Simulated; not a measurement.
Valence configurations of Fm II (all share [Rn]). Method: scalar-relativistic Kohn-Sham, r2SCAN, spin-polarised, spherical densities, finite nucleus; open shells are filled with parallel spins first (spin-orbit coupling, left out, can overturn this in heavy ions); meta-GGA in the generalised Kohn-Sham scheme; Fermi nuclear charge, rms radius 5.89 fm (estimated from 0.836 A^(1/3) + 0.57 fm); computed with a radial shooting solver on a logarithmic mesh with Libxc functionals. Energies are relative to 5f12 7s1; eigenvalues in eV for spin up.

valence	E (eV)	moment (Bohr magnetons)	e(5f)	e(6d)	e(7p)	e(7s)
5f12 7s1	0.000	3	-12.559	-	-	-10.033
5f10 7s1 7p2	21.966	7	-29.066	-	-8.817	-15.188
5f9.5 7s1 7p2.5	31.050	8	-33.359	-	-9.526	-16.354
5f12 6d0.5 7s0.5	1.775	3	-12.073	-6.107	-	-9.513
5f10 7s2 7p1	17.721	5	-27.738	-	-7.850	-13.885
5f10 6d2 7s1	13.838	7	-22.580	-9.645	-	-12.131
5f11 6d1 7s1	5.774	5	-17.588	-8.090	-	-11.199
5f11 6d0.5 7s0.5 7p1	9.607	5	-19.996	-9.569	-7.057	-12.279
5f11.5 7s1 7p0.5	3.477	4	-16.576	-	-6.375	-11.441
5f11 6d1.5 7s0.5	7.275	5	-16.947	-7.705	-	-10.642

NIST lists [Rn] 5f12 7s1 as the ground configuration; this level of theory agrees among the configurations tried. The energies are those of spherical high-spin densities, not of single terms.

Timing: 10 timed runs behind this needed 0.31 to 0.35 s of wall time each (median 0.33 s), on one thread (processor not recorded).
